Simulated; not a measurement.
Isomers of CH5BS, B3LYP-D3(BJ)/def2-TZVP minima; one conformer of each, the lowest of an xTB search, which can miss the lowest at this level.

A: CBS

B: BSC

Programs: an electronic-structure code (Gaussian basis) for Hartree–Fock, density functionals and correlated methods. Each number belongs to the level named beside it.

Task: Rank these by electronic energy (lowest first), as BHLYP/def2-TZVPP gives it.

Result: A (0.00 kcal/mol), B (13.08 kcal/mol)

The program is a code for electronic structure.
